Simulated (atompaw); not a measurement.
**PBE PAW (atompaw) dataset for protactinium, scalar-relativistic all-electron reference.**

```json
{"Element": "Pa", "Generator": "atompaw 4.2.0.5", "Type": "PAW", "Functional": "PBE", "Relativity": "scalar-relativistic", "Frozen core": "[Xe] 4f14 5d10", "Valence charge": "13", "Reference configuration": "5f2 6s2 6p6 6d1 7s1 7p1", "Partial waves": "6s (bound): rc 2.75 bohr; 7s (bound): rc 2.00 bohr; 6p (bound): rc 2.60 bohr; 7p (bound): rc 2.80 bohr; 6d (bound): rc 3.00 bohr; 6d channel at 0.4 Ry: rc 3.00 bohr; 5f (bound): rc 2.20 bohr; 5f channel at 3.3 Ry: rc 3.00 bohr", "Local potential": "ultrasoft scheme with l = 4 at 0 Ry, radius 2.15 bohr", "Core correction": "smooth core density matched at 1.70 bohr", "Augmentation charge": "gaussian compensation charge, radius 3.00 bohr; PAW radius 3.00 bohr; waves and projectors: custom polynom2 7 10 vanderbiltortho"}
```

All-electron outer shells of the reference configuration (PBE, scalar-relativistic, ld1.x):

```tsv
shell	level (eV)	outermost node (bohr)	outermost maximum (bohr)
5p	-198.25	0.41	0.71
5d	-94.44	0.43	0.82
6s	-47.03	0.80	1.39
6p	-23.74	0.91	1.65
7s	-4.97	1.79	3.50
5f	-3.66	0.45	1.11
6d	-3.39	1.10	2.43
7p	-1.79	2.25	4.96
```

Calculated quality:

```
Cutoffs needed                                           : 35 Ry and 80 Ry (the cutoffs (Ry, on a coarse ladder) from which the occupation-weighted sum of valence levels, in a spherical-Bessel basis at the reference potential, stays within 10 and 1 mRy of its value at 400 Ry)
Ghost test                                               : ghost state, extra bound levels that the all-electron valence spectrum of the same l lacks: s at -25.5 eV; a true bound ghost makes a file unfit for plane-wave use (spherical-Bessel basis up to 400 Ry, 20 bohr box)
Lowest eigenvalue of the overlap operator                : 0.40 (s channel)
Overlap eigenvalues printed by atompaw (projector basis) : 0.245, 0.809, 1.5, 1.68, 70.9, 753, 2.72e+03, 6.51e+04
Share of each valence orbital outside the PAW sphere     : 6s 1 %, 7s 78 %, 6p 5 %, 7p 95 %, 6d 48 %, 5f 6 %
```

Generation and tests took about 22 s on one core of a shared server CPU.
